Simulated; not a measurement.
Species: Sc+. Configuration: [Ar] 3d1 4s1.

Method: scalar-relativistic Kohn-Sham, BLYP, spin-unpolarised, spherical densities, point nucleus; computed with a radial shooting solver on a logarithmic mesh with Libxc functionals.

Energy parts (eV):
total: -20791.120
kinetic: 20950.536
electron-nucleus: -49246.445
Hartree: 8565.428
exchange-correlation: -1060.639

Orbitals (lengths in bohr, moments of r in powers of bohr; r(90%) holds 90 % of the orbital's charge):
orbital  occ.  eigenvalue (eV)  r(90%)
1s          2        -4406.274   0.130
2s          2        -481.2954   0.535
2p          6        -395.4420   0.507
3s          2         -61.7920    1.61
3p          6         -40.4375    1.80
3d          1          -9.9035    2.99
4s          1          -9.7518    4.95

The highest occupied level is 4s at -9.752 eV. The density falls to 0.001 e/bohr^3 at r = 4.26 bohr.

Timing: the calculation behind this took 0.09 s on one thread (processor not recorded).
